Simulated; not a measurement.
Valence configurations of neutral nobelium (all share [Rn]). Calculated with a radial shooting solver on a logarithmic mesh with Libxc functionals: scalar-relativistic Kohn-Sham, PBEsol, spin-unpolarised, spherical densities, point nucleus. Energies are relative to 5f14 7s2; eigenvalues in eV.

[
 {"valence": "5f14 7s2", "E (eV)": "0.000", "e(5f)": "-5.805", "e(6d)": "-", "e(7p)": "-", "e(7s)": "-4.157"},
 {"valence": "5f14 7s1 7p1", "E (eV)": "3.575", "e(5f)": "-7.897", "e(6d)": "-", "e(7p)": "-1.647", "e(7s)": "-5.395"},
 {"valence": "5f14 6d1 7s1", "E (eV)": "3.884", "e(5f)": "-6.200", "e(6d)": "-0.629", "e(7p)": "-", "e(7s)": "-4.510"},
 {"valence": "5f14 7s0.5 7p1.5", "E (eV)": "5.489", "e(5f)": "-8.843", "e(6d)": "-", "e(7p)": "-1.990", "e(7s)": "-5.905"},
 {"valence": "5f14 7p2", "E (eV)": "7.486", "e(5f)": "-9.742", "e(6d)": "-", "e(7p)": "-2.289", "e(7s)": "-"},
 {"valence": "5f13 6d1 7s2", "E (eV)": "7.685", "e(5f)": "-11.042", "e(6d)": "-1.416", "e(7p)": "-", "e(7s)": "-5.104"},
 {"valence": "5f13 7s2 7p1", "E (eV)": "8.451", "e(5f)": "-13.741", "e(6d)": "-", "e(7p)": "-1.906", "e(7s)": "-6.504"},
 {"valence": "5f13 6d2 7s1", "E (eV)": "11.393", "e(5f)": "-10.637", "e(6d)": "-1.313", "e(7p)": "-", "e(7s)": "-5.046"},
 {"valence": "5f12 6d2 7s2", "E (eV)": "19.320", "e(5f)": "-15.871", "e(6d)": "-2.354", "e(7p)": "-", "e(7s)": "-5.630"},
 {"valence": "5f12 6d2 7s1 7p1", "E (eV)": "23.979", "e(5f)": "-17.659", "e(6d)": "-3.732", "e(7p)": "-1.939", "e(7s)": "-6.766"}
]

NIST lists [Rn] 5f14 7s2 as the ground configuration; this level of theory agrees among the configurations tried. The energies are those of spherical spin-averaged densities, not of single terms.

Cost: 10 timed runs behind this took 0.21 to 0.24 s of wall time each (median 0.22 s), on one thread (processor not recorded).
